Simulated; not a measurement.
Ac4+, configuration [Hg] 6p4 5f1 (not the ground configuration). Calculated with a radial shooting solver on a logarithmic mesh with Libxc functionals: Dirac Kohn-Sham, LDA (Slater exchange, Perdew-Wang correlation), spin-unpolarised, spherical densities, point nucleus; open shells fill j = l - 1/2 first.

Normalised radial functions P(r) = r R(r) (large component), r in bohr:

r           6s1/2    6p3/2
0.001835   0.0845   0.0032
0.002467   0.0983   0.0055
0.003317   0.1110   0.0093
0.00446    0.1202   0.0154
0.005996   0.1218   0.0252
0.008062   0.1106   0.0400
0.01084    0.0804   0.0613
0.01446    0.0285   0.0888
0.01944   -0.0462   0.1212
0.02613   -0.1277   0.1490
0.03513   -0.1816   0.1544
0.04723   -0.1593   0.1130
0.06351   -0.0304   0.0097
0.08538    0.1603  -0.1302
0.1139     0.2610  -0.2149
0.1531     0.1194  -0.1368
0.2058    -0.2108   0.1095
0.2768    -0.3590   0.3016
0.3721    -0.0357   0.1650
0.5003     0.4508  -0.2404
0.6726     0.4390  -0.4606
0.8971    -0.1821  -0.1681
1.206     -0.8342   0.4417
1.622     -0.9297   0.8371
2.18      -0.5661   0.7546
2.931     -0.1953   0.3985
3.941     -0.0345   0.1176
5.298     -0.0026   0.0169

6s1/2: eigenvalue -72.974 eV, 5 radial nodes at r = 0.0163, 0.0667, 0.172, 0.380, 0.836 bohr, <r> = 1.58 bohr, 90 % of the charge inside 2.23 bohr. 6p3/2: eigenvalue -49.799 eV, 4 radial nodes at r = 0.0649, 0.183, 0.423, 0.978 bohr, <r> = 1.94 bohr, 90 % of the charge inside 2.76 bohr.

Timing: the run behind this needed 0.26 s on one thread (processor not recorded).
